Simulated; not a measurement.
Input file:

```yaml
crystal:
  periodic: [false, false, false]
  atoms:
    - { symbol: B, position_ang: [0.0, 0.0, 0.0] }
    - { symbol: "N", position_ang: [0.0, 0.0, 1.9] }
    - { symbol: H, position_ang: [-0.877, -0.2713, 2.43] }
    - { symbol: H, position_ang: [0.877, 0.2713, 2.43] }
    - { symbol: F, position_ang: [1.1431, 0.0, -0.66] }
    - { symbol: H, position_ang: [-1.0305, 0.0, -0.595] }
    - { symbol: Br, position_ang: [-0.2927, 2.2013, 0.7379] }
    - { symbol: H, position_ang: [-0.1505, 1.1322, 1.8085] }
basis:
  gaussian: { orbitals: def2-SVP }
hamiltonian:
  xc: hf
relax:
  f_tol: 0.15
  max_steps: 25
  restrain:
    - { distance: [0, 6], at: 2.04, k: 30.0 }
    - { distance: [7, 1], at: 1.06, k: 30.0 }
    - { distance: [0, 1], at: 2.75, k: 30.0 }
    - { distance: [7, 6], at: 2.75, k: 30.0 }
```

Run as:

```bash
$ dft run input.yaml --threads 1 --pin off --max-ram 2048MiB --backend cpu --events-out ev --progress --plain --runs-dir out
```

Hardware: 1 thread of Arm Neoverse V1 (shared host).

Q: Roughly how long does this run take, and how much memory?

A: 24 s, with a peak of 0.19 GiB, for 9 ionic steps.
